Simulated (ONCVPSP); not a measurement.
Logarithmic derivatives: Th (Z = 90), ONCV

- Element: Th
- Generator: ONCVPSP 4.0.1
- Type: optimised norm-conserving Vanderbilt (ONCV)
- Functional: PBEsol
- Relativity: fully relativistic
- Frozen core: [Xe] 4f14 5d10
- Valence charge: 12
- Reference configuration: 6s2 6p6 6d2 7s1 (charge +1)
- Partial waves: 6s+7s: rc 2.45 bohr, ncon 5, nbas 9, qcut 5 1/bohr, 2 projectors; 6p: rc 2.20 bohr, ncon 4, nbas 8, qcut 3.4 1/bohr, 2 projectors, debl 2.6 Ha; 6d: rc 2.65 bohr, ncon 4, nbas 9, qcut 3.2 1/bohr, 3 projectors, debl 0.5 Ha; f scattering state at 0.21 Ha: rc 2.60 bohr, ncon 4, nbas 7, qcut 3.7 1/bohr, 2 projectors, debl 1 Ha
- Local potential: polynomial inside 2.00 bohr (lpopt 5, dvloc0 0 Ha)
- Core correction: polynomial model core, fcfact 0.45

Open shells are filled in proportion to 2j + 1.

In the f channel the program set the typed energies aside and used -0.346, 0.654 Ha (j = l + 1/2; the other j can differ).

The phase is arctan(r·R′/R) of the radial function R(r), unwrapped; energies in Ha, scanned from -3 to 5 Ha. A pole is an energy at which the radial function vanishes at the test radius. The pseudo phase is shifted by a multiple of π to meet the all-electron one at the reference energy, and phase errors are pseudo minus all-electron; the curves can meet again beyond the range given. Levels narrower than the energy grid can be missing from the lists of poles.

```json
{"channel": "s", "radius (bohr)": "2.49", "reference energy (Ha)": "-0.35", "poles, all-electron": "-1.70, 2.85", "poles, pseudo": "-1.70, 2.50, 3.16", "unbroken range about the reference energy with phases within 0.05 rad": "below 2.6", "phase error 1 Ha above the reference energy (rad)": "-0.002"}
{"channel": "p3/2", "radius (bohr)": "2.23", "reference energy (Ha)": "-1.00", "poles, all-electron": "-0.00", "poles, pseudo": "-0.00, 4.59", "unbroken range about the reference energy with phases within 0.05 rad": "below 2.6", "phase error 1 Ha above the reference energy (rad)": "-0.000"}
{"channel": "p1/2", "radius (bohr)": "2.23", "reference energy (Ha)": "-1.29", "poles, all-electron": "-0.63", "poles, pseudo": "-0.63, 4.62", "unbroken range about the reference energy with phases within 0.05 rad": "below 4.7", "phase error 1 Ha above the reference energy (rad)": "-0.000"}
{"channel": "d5/2", "radius (bohr)": "2.69", "reference energy (Ha)": "-0.31", "poles, all-electron": "0.62, 4.81", "poles, pseudo": "0.62, 4.02", "unbroken range about the reference energy with phases within 0.05 rad": "below 2.2", "phase error 1 Ha above the reference energy (rad)": "+0.000"}
{"channel": "d3/2", "radius (bohr)": "2.69", "reference energy (Ha)": "-0.33", "poles, all-electron": "0.52, 4.64", "poles, pseudo": "0.52, 4.17", "unbroken range about the reference energy with phases within 0.05 rad": "below 4.4", "phase error 1 Ha above the reference energy (rad)": "+0.000"}
{"channel": "f7/2", "radius (bohr)": "2.64", "reference energy (Ha)": "-0.35", "poles, all-electron": "-0.19, 2.59", "poles, pseudo": "-0.20, 2.41", "unbroken range about the reference energy with phases within 0.05 rad": "below 3.0", "phase error 1 Ha above the reference energy (rad)": "+0.000"}
{"channel": "f5/2", "radius (bohr)": "2.64", "reference energy (Ha)": "-0.35", "poles, all-electron": "-0.23, 2.55", "poles, pseudo": "-0.23, 2.38", "unbroken range about the reference energy with phases within 0.05 rad": "below 3.0", "phase error 1 Ha above the reference energy (rad)": "+0.000"}
```

Note: no bound ghost flagged; GHOST(+) flagged for s at 72.4 eV, p3/2 at 137.4 eV.

Phases in the d5/2 channel:

```tsv
E (Ha)	all-electron	pseudo
-2.98	1.370	1.368
-2.76	1.357	1.356
-2.54	1.342	1.341
-2.32	1.324	1.324
-2.10	1.302	1.302
-1.88	1.273	1.273
-1.66	1.235	1.235
-1.44	1.180	1.180
-1.22	1.094	1.094
-1.00	0.941	0.941
-0.78	0.615	0.615
-0.56	-0.115	-0.115
-0.34	-0.873	-0.873
-0.12	-1.222	-1.222
0.10	-1.387	-1.387
0.32	-1.483	-1.483
0.54	-1.551	-1.551
0.76	-1.605	-1.605
0.98	-1.655	-1.655
1.20	-1.709	-1.709
1.42	-1.774	-1.774
1.64	-1.868	-1.869
1.86	-2.033	-2.036
2.08	-2.409	-2.428
2.30	-3.299	-3.363
2.52	-4.030	-4.077
2.74	-4.313	-4.346
2.96	-4.444	-4.473
3.18	-4.519	-4.548
3.40	-4.568	-4.600
3.62	-4.604	-4.642
3.84	-4.631	-4.680
4.06	-4.654	-4.721
4.28	-4.673	-4.776
4.50	-4.691	-4.881
4.72	-4.706	-5.319
4.94	-4.722	-7.290
```

The ONCVPSP run behind this took 8.3 s of wall time on one thread (processor not recorded).
